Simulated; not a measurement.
Fr XXXIII, configuration [Kr] 4d10 4f9.

Calculated with a radial shooting solver on a logarithmic mesh with Libxc functionals: Dirac Kohn-Sham, BLYP, spin-unpolarised, spherical densities, finite nucleus; open shells fill j = l - 1/2 first; Fermi nuclear charge, rms radius 5.6951 fm.

Energy parts (hartree):
total: -23804.6713
kinetic: 28420.6028
electron-nucleus: -58571.6687
Hartree: 6738.0621
exchange-correlation: -391.6675

Orbitals (lengths in bohr, moments of r in powers of bohr; <r^-3> diverges for s and p1/2):
orbital  occ.  eigenvalue (hartree)  <r^-3>  <1/r>      <r^2>  small-component weight
1s1/2       2             -3755.563       -  111.3  0.0003058                1.12e-01
2s1/2       2             -718.6192       -  27.83   0.004544                2.61e-02
2p1/2       2             -693.6795       -  27.80   0.003162                2.62e-02
2p3/2       4             -586.6942   28900  21.37   0.004334                2.26e-02
3s1/2       2             -206.3456       -  10.20    0.02925                8.91e-03
3p1/2       2             -194.9605       -  10.11    0.02640                8.87e-03
3p3/2       4             -170.5562    7041  8.427    0.03252                7.83e-03
3d3/2       4             -152.0408    1245  8.325    0.02456                7.71e-03
3d5/2       6             -146.9455   987.9  7.966    0.02620                7.44e-03
4s1/2       2             -77.06067       -  4.484     0.1313                3.34e-03
4p1/2       2             -71.98282       -  4.388     0.1308                3.25e-03
4p3/2       4             -65.33072    1955  3.818     0.1553                2.88e-03
4d3/2       4             -57.10877   328.3  3.662     0.1523                2.71e-03
4d5/2       6             -55.81147   255.9  3.541     0.1596                2.62e-03
4f5/2       6             -45.24921   64.45  3.316     0.1437                2.32e-03
4f7/2       3             -44.89814   61.05  3.272     0.1468                2.29e-03
5s1/2       0             -38.81673       -  2.284     0.4586                1.42e-03
5p1/2       0             -36.60153       -  2.217     0.4771                1.36e-03
5p3/2       0             -34.34224   681.0  2.009     0.5443                1.25e-03

The highest occupied level is 4f7/2 at -1221.7 eV. The density falls to 0.001 e/bohr^3 at r = 1.13 bohr. For comparison, the ionisation energy in NIST's Atomic Spectra Database is 1250 eV (theoretical). In exact Kohn-Sham theory the highest level is minus the ionisation energy, but local and semilocal functionals leave it too shallow, through self-interaction and a potential that decays too fast; potentials with the right tail come closer.

Beside tabulated values, note that spin-unpolarised runs miss the spin-polarisation part of the exchange energy of open shells.

Run time: the run behind this needed 0.17 s on one thread (processor not recorded).
